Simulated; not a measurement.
Md XLIII, configuration [Kr] 4d10 4f13. Method: scalar-relativistic Kohn-Sham, LB94 model potential, spin-polarised, spherical densities, finite nucleus; open shells are filled with parallel spins first (spin-orbit coupling, left out, can overturn this in heavy ions); Fermi nuclear charge, rms radius 5.89 fm (estimated from 0.836 A^(1/3) + 0.57 fm); computed with a radial shooting solver on a logarithmic mesh with Libxc functionals.

Normalised radial functions P(r) = r R(r), r in bohr:

r	5s down
0.001787	0.3193
0.002015	0.3352
0.00229	0.3510
0.002603	0.3653
0.002958	0.3772
0.003362	0.3859
0.003821	0.3905
0.004343	0.3899
0.004936	0.3827
0.00561	0.3676
0.006377	0.3433
0.007247	0.3084
0.008237	0.2615
0.009362	0.2019
0.01064	0.1292
0.01209	0.0436
0.01374	-0.0532
0.01562	-0.1583
0.01775	-0.2668
0.02018	-0.3721
0.02293	-0.4651
0.02607	-0.5351
0.02939	-0.5690
0.0334	-0.5602
0.03796	-0.4948
0.04315	-0.3674
0.04904	-0.1800
0.05574	0.0550
0.06335	0.3121
0.072	0.5537
0.08183	0.7328
0.093	0.8014
0.1057	0.7212
0.1201	0.4787
0.1365	0.0967
0.1552	-0.3586
0.1764	-0.7847
0.2005	-1.0634
0.2278	-1.0946
0.259	-0.8312
0.2943	-0.3032
0.3345	0.3797
0.3802	1.0552
0.4286	1.5327
0.4872	1.7649
0.5537	1.6867
0.6293	1.3709
0.7153	0.9518
0.8129	0.5615
0.9239	0.2783
1.05	0.1140
1.193	0.0378
1.356	0.0099
1.542	0.0020

5s down (empty): eigenvalue -1798.6 eV, 4 radial nodes at r = 0.0128, 0.0542, 0.140, 0.312 bohr, <r> = 0.500 bohr, 90 % of the charge inside 0.695 bohr.

Timing: the calculation behind this took 0.34 s of wall time on one thread (processor not recorded).
